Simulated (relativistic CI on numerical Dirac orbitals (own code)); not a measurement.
**Sensitivity of the levels of Cf34+ to α and to the nuclear radius**

Method of calculation: Dirac-Coulomb-Breit CI, KLI orbitals optimised for each configuration, derivatives by finite differences, unscaled Slater integrals, QED left out (own radial code, finite nucleus).

CI space (outside the closed core [Kr] 4d10 4f14): 5s2.5p2, 5s.5p3, 5s2.5p.5d, 5p4, 5s2.5d2, 5s.5p2.5d, 5s2.5p.5f, 5p2.5d2. Levels of other configurations are missing.

With x = (α/α₀)² − 1 an excitation energy changes as ω = ω₀ + qx; K = 2q/ω₀ is the relative enhancement. Terms are leading LS components, so labels can repeat. The field-shift factor is F = δν/δ⟨r²⟩ for the transition from the lowest level.

Lowest level 5s2.5p2 3P_0.

| Level | ω₀ (cm⁻¹) | q (cm⁻¹) | K | F (GHz/fm²) |
| --- | --- | --- | --- | --- |
| 5s2.5p2 3P_1 | 838375 | 1.29e+06 | 3.08 | -960 |
| 5s2.5p2 1D_2 | 862892 | 1.288e+06 | 2.99 | -959 |
| 5s.5p3 3P°_2 | 1491710 | 1.468e+06 | 1.97 | -6830 |
| 5s.5p3 3D°_1 | 1582226 | 1.457e+06 | 1.84 | -6640 |
| 5s2.5p2 3P_2 | 1721026 | 2.58e+06 | 3 | -1950 |
| 5s2.5p2 1S_0 | 1775518 | 2.58e+06 | 2.91 | -1950 |
| 5s2.5p.5d 3F°_2 | 1849822 | 1.343e+06 | 1.45 | -905 |
| 5s2.5p.5d 3D°_1 | 1954702 | 1.331e+06 | 1.36 | -1100 |
| 5s2.5p.5d 3P°_2 | 2058864 | 1.549e+06 | 1.5 | -1200 |
| 5s2.5p.5d 3F°_3 | 2062628 | 1.529e+06 | 1.48 | -992 |
| 5s.5p3 3D°_2 | 2311958 | 2.693e+06 | 2.33 | -7530 |
| 5s.5p3 3D°_3 | 2366370 | 2.722e+06 | 2.3 | -7570 |
| 5s.5p3 3P°_0 | 2396534 | 2.735e+06 | 2.28 | -7620 |

At this charge energies of transitions that change n are usually good to better than 1 %, and those within a shell (Δn = 0) to a few per cent.
